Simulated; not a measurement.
`ClC(=[Se])CBr` + `N[SiH3]` → `[SiH3]NC(Cl)=[Se]` + `CBr` at 500 K and 1 bar (substitution at a C–C bond).

Computed with an electronic-structure code on PBE0-D4/def2-TZVP structures; ΔE is electronic, products minus reactants. CCSD(T)/CBS adds triple-zeta CCSD(T) − MP2 to the extrapolated MP2 energy (def2 sets, frozen cores). This one scheme is used for every species. For Br, Se outer-core shells are correlated without core-valence functions, which leaves a few kJ/mol of doubt a bond. Scalar relativity is left out up to krypton. One conformer a species, not always the lowest.

| species | CCSD(T)/CBS energy (Eh) | H − E (kJ/mol) | S (J/(mol·K)) |
| --- | --- | --- | --- |
| `ClC(=[Se])CBr` | -5511.07986 | 131.1 | 406.7 |
| `N[SiH3]` | -346.80422 | 161.3 | 303.9 |
| `[SiH3]NC(Cl)=[Se]` | -3244.72566 | 175.2 | 416.6 |
| `CBr` | -2613.17401 | 118.3 | 270.7 |

H − E and S are ideal-gas, rigid-rotor, harmonic terms from PBE0-D4/def2-TZVP, for one conformer and one mirror image of each species. 1 Eh = 2625.50 kJ/mol, R = 8.31446 J/(mol·K).

By hand: ΔE, ΔH, ΔS and ΔG.

ΔE = (-3244.72566) + (-2613.17401) − (-5511.07986) − (-346.80422) = -0.01559 Eh = -40.9 kJ/mol. Δ(H − E) = 175.2 + 118.3 − 131.1 − 161.3 = 1.1, so ΔH = -39.8 kJ/mol. ΔS = 416.6 + 270.7 − 406.7 − 303.9 = -23.3 J/(mol·K). ΔG = -39.8 − 500 × (-23.3)/1000 = -28.1 kJ/mol.

By hand: the equilibrium constant, and the temperature at which ΔG would vanish if ΔH and ΔS stayed fixed.

log₁₀ K = −ΔG/(RT ln 10) = 2.9. ΔG = 0 at ΔH/ΔS = 1708 K.

ΔH outweighs TΔS. A doubt of 5 kJ/mol in ΔE shifts log₁₀ K by 0.5 here. Other conformers and mirror images would add mixing entropy, several J/(mol·K) or more a flexible species. Modes under 60 cm⁻¹, often nearly free rotors, make the harmonic entropy too high. These are equilibria of isolated gas molecules and say nothing of rates. Largest T1 diagnostic: 0.016 (customary marks: 0.02 for closed shells, 0.045 for open ones).

Wall-clock times of runs on species here (5 to 9 atoms): PBE0-D4/def2-TZVP relaxation (4 runs), 4 to 51 s each on 2 to 4 threads, plus one NVIDIA H100 GPU for one of the runs; PBE0-D4/def2-TZVP vibrational analysis (4 runs), 15 s to 2.8 min each on 2 to 4 threads, plus one NVIDIA H100 GPU for one of the runs. They ran on various AMD EPYC and Arm Neoverse processors (where recorded). Some hosts and some GPUs were shared, so the times are rough. The program was a development build.
